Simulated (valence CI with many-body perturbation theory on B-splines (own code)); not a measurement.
**Sg XCIII: what each term of the Hamiltonian does**

Calculated by configuration interaction combined with many-body perturbation theory (CI+MBPT): four valence electrons over a frozen Dirac-Fock core [Ne], a basis of 11 s, 11 p, 9 d, 7 f, 5 g, 2 h, 1 i functions for each j, with the one-electron correlation potential Σ1 (screened to all orders), the two-electron term Σ2, the three-electron term Σ3, Breit, model QED; selected single and double excitations, second order for the rest (own B-spline code, finite nucleus).

The last digits are not significant, and no measured levels were compared; by estimate large intervals hold to a few tenths of a per cent, small ones and those within an open d or f shell to about a per cent.

Each rung adds one term. CI alone is the Dirac-Coulomb CI over the frozen core; QED comes last and gives the full result, which names the levels. Energies are above (3s^2 3p1/2^2) J=0 on the same rung, in Ry.

Levels are named by their leading jj configuration (3d3/2^4 stands for four electrons in 3d with j = 3/2), which in mixed levels can hold well under half, so a name can repeat and another be missing. Letters in brackets count levels of one name in rising energy.

```tsv
Level	CI alone	+ Σ1	+ Σ2	+ Σ3	+ Breit	Full
(3s^2 3p1/2 3p3/2) J=1	162.27	162.32	162.35	162.35	160.50	160.50
(3s^2 3p1/2 3p3/2) J=2	163.32	163.37	163.40	163.39	161.43	161.43
(3s 3p1/2^2 3p3/2) J=2	185.21	185.22	185.24	185.25	184.50	183.37
(3s 3p1/2^2 3p3/2) J=1	187.64	187.65	187.65	187.65	186.65	185.75
(3s^2 3p1/2 3d3/2) J=2	188.42	188.44	188.44	188.43	186.46	186.06
(3s^2 3p1/2 3d3/2) J=1	194.66	194.68	194.62	194.60	193.13	192.49
(3s 3p1/2^2 3d3/2) J=1	211.70	211.68	211.67	211.66	211.08	209.55
(3s 3p1/2^2 3d3/2) J=2	212.75	212.73	212.72	212.71	212.03	210.49
(3s^2 3p1/2 3d5/2) J=2	222.36	222.40	222.39	222.37	219.92	219.62
(3s^2 3p1/2 3d5/2) J=3	222.88	222.92	222.91	222.89	220.24	219.95
(3s 3p1/2^2 3d5/2) J=3	245.40	245.42	245.39	245.37	244.04	242.57
(3s 3p1/2^2 3d5/2) J=2	247.09	247.10	247.07	247.05	245.82	244.35
(3s^2 3p3/2^2) J=2	326.59	326.68	326.74	326.74	323.06	323.05
(3s^2 3p3/2^2) J=0	328.81	328.90	328.95	328.95	325.43	325.41
(3s 3p1/2 3p3/2^2) J=2 [a]	345.93	345.98	346.05	346.05	343.52	342.40
(3s 3p1/2 3p3/2^2) J=3	348.52	348.58	348.63	348.63	345.87	344.74
(3s 3p1/2 3p3/2^2) J=0	348.97	349.02	349.09	349.09	346.49	345.52
(3s 3p1/2 3p3/2^2) J=2 [b]	350.68	350.73	350.77	350.77	347.71	346.89
(3s 3p1/2 3p3/2^2) J=1 [a]	351.00	351.06	351.10	351.10	348.20	347.32
```

(1) How does the ionisation energy move along the ladder, and which term matters most?

Results:

(1) CI alone 16635, + Σ1 16637, + Σ2 16637, + Σ3 16637, + Breit 16594, + QED 16590 eV. The largest step is Breit, -43 eV. NIST lists 16600 ± 400 eV (theoretical).

The calculation behind this took 3.4 min of wall time on one thread of Arm Neoverse V1. The host was shared, so the time is rough.
